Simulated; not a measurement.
Values are calculated unless marked as measured or tabulated.
Problem. Fm10+, 90 electrons, occupied as [Rn] 5f4. Level of theory: non-relativistic Kohn-Sham, LDA (Slater exchange, Perdew-Wang correlation), spin-unpolarised, spherical densities, point nucleus; relativity is left out, which matters for an element this heavy (a radial shooting solver on a logarithmic mesh with Libxc functionals). Some entries of the table are withheld. Estimate them.

| orbital | occ. | eigenvalue (hartree) | <1/r> (bohr^-1) | <r^2> (bohr^2) |
|---|---|---|---|---|
| 1s | 2 | -4394.428 | 99.39 | 0.0003053 |
| 2s | 2 | -781.0792 | 23.66 | 0.004658 |
| 2p | 6 | -758.2197 | 23.71 | 0.003411 |
| 3s | 2 | -207.5126 | 9.385 | 0.02770 |
| 3p | 6 | -196.0923 | 9.358 | 0.02516 |
| 3d | 10 | -174.6835 | 9.320 | 0.01887 |
| 4s | 2 | -59.66854 | 4.324 | 0.1208 |
| 4p | 6 | -54.23508 | 4.255 | 0.1201 |
| 4d | 10 | -44.04377 | 4.120 | 0.1165 |
| 4f | 14 | -29.80347 | 3.917 | 0.1039 |
| 5s | 2 | -18.24944 | 2.097 | 0.4737 |
| 5p | 6 | -15.99158 | 2.017 | 0.5045 |
| 5d | 10 | -11.94112 | 1.844 | 0.5839 |
| 5f | 4 | -6.93522 | (1) | 0.8191 |
| 6s | 2 | -6.85495 | 1.027 | (2) |
| 6p | 6 | -6.03639 | 0.9639 | 2.045 |

Solution. 
(1) 5f <1/r> (bohr^-1): 1.522
(2) 6s <r^2> (bohr^2): 1.817

Cost: the run behind this needed 0.13 s of wall time on one thread (processor not recorded).
